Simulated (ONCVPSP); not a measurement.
# Ca: ONCV pseudisation with PBE, scalar-relativistic reference atom.

calcium (Ca), optimised norm-conserving Vanderbilt (ONCV), made with ONCVPSP 4.0.1 (PBE, scalar-relativistic). Core [Ne], reference 3s2 3p6 4s2. Waves: 3s+4s: rc 1.55 bohr, ncon 5, nbas 9, qcut 10 1/bohr, 3 projectors, debl 1.8 Ha; 3p: rc 1.95 bohr, ncon 3, nbas 6, qcut 6.5 1/bohr, 3 projectors, debl 2.6 Ha; d scattering state at 0.02 Ha: rc 1.70 bohr, ncon 4, nbas 8, qcut 5.6 1/bohr, 2 projectors, debl 2.75 Ha; f scattering state at 0.27 Ha: rc 1.75 bohr, ncon 3, nbas 7, qcut 7 1/bohr, 2 projectors, debl 2 Ha. Local part: polynomial inside 1.30 bohr (lpopt 3, dvloc0 3 Ha). Core correction: Teter function fitted to the true core (icmod 2), fcfact 0.4.

In the d channel the program set the typed energies aside and used -0.072, 2.678 Ha.

All-electron outer shells of the reference configuration (PBE, scalar-relativistic, ld1.x):

```
shell  level (eV)  outermost node (bohr)  outermost maximum (bohr)
   3s      -47.09                   0.45                      0.99
   3p      -28.01                   0.42                      1.04
   4s       -3.77                   1.43                      3.42
```

Problem. Does the generator finish with these settings?

Solution. Yes, a potential is produced and its reference levels are reproduced.

Problem. Estimate the cutoffs (Ha) at which the residual kinetic energy of the hardest occupied pseudo-wave falls to 1 and 0.1 mHa per electron.

Solution. 30 Ha and 37 Ha. The cutoffs count occupied waves only; projector 2 of the d channel, the hardest unoccupied one, needs 91 Ha at the loose tolerance.

Problem. What does a ghost test show?

Solution. No bound ghost flagged; no localised positive-energy state flagged.

Problem. Which valence shell sets the plane-wave cutoff?

Solution. 3s: 30 Ha for 1 mHa per electron, against 23 Ha for 4s.

Problem. Tests: 3s2 3p6 4s1; 3s2 3p6 4s0; 3s2 3p6 4s1.5; 3s2 3p6 3d0.5 4s1.5. Which has the largest error in its energy relative to the reference configuration, and how large is it?

Solution. 3s2 3p6 3d0.5 4s1.5, with +2.1 meV (all-electron minus pseudo) on +1.05 eV.

Timing: the ONCVPSP run behind this needed 5.2 s of wall time on one thread (processor not recorded).
